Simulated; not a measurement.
Spin states of [W(O)2Cl]+ ([O]=[W+](=[O])[Cl]). Each multiplicity (1, 3) was relaxed separately from this start (or a copy with other small noise):

```xyz
4

W      0.2427     0.2503     0.3567
O      1.5267    -0.5097    -0.4878
O     -0.7109    -0.8488     1.2790
Cl    -1.0585     1.1081    -1.1478
```

Charge 1. Energies are electronic, without zero-point terms. Only these multiplicities were tried. The multiplicity alone is fixed; the spatial state is the one that the search reached.

### Question
Give the order of the spin states from PBE0/def2-TZVP with def2 ECPs (unrestricted).

### Answer
Singlet < triplet. The singlet lies lowest; the triplet follows 45.0 kcal/mol above it.

```tsv
state	ΔE (kcal/mol)	<S²>	point group	bonding	Hessian
singlet	0.0	0.00	Cs	same bonds, pyramidal, angles summing to 315°	minimum
triplet	45.0	2.01	C1	same bonds, pyramidal, angles summing to 344°	minimum
```

- singlet: distances W1–O2 1.670 Å, W1–O3 1.670 Å, W1–Cl4 2.192 Å; angles at W1 104, 106, 106°.
- triplet: distances W1–O2 1.831 Å, W1–O3 1.665 Å, W1–Cl4 2.187 Å; angles at W1 107, 114, 122°.

Spin–orbit coupling is left out, which matters for heavy atoms.
